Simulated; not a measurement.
The curium ion Cm2+, 94 electrons, occupied as [Rn] 5f8. All-electron calculation, non-relativistic Kohn-Sham, PW91, spin-polarised, spherical densities, point nucleus; open shells are filled with parallel spins first (spin-orbit coupling, left out, can overturn this in heavy ions); relativity is left out, which matters for an element this heavy. Program: a radial shooting solver on a logarithmic mesh with Libxc functionals.

X-ray form factor f0, the Fourier transform of the density (f0(0) = 94):

sin(theta)/lambda (1/angstrom),f0 (electrons)
0.05,92.964
0.1,90.081
0.15,85.917
0.2,81.138
0.25,76.290
0.3,71.704
0.4,63.737
0.5,57.191
0.6,51.656
0.8,42.858
1,36.424
1.25,30.295
1.5,25.211
2,17.778

Run time: the calculation behind this took 0.31 s (wall time) on one thread (processor not recorded).
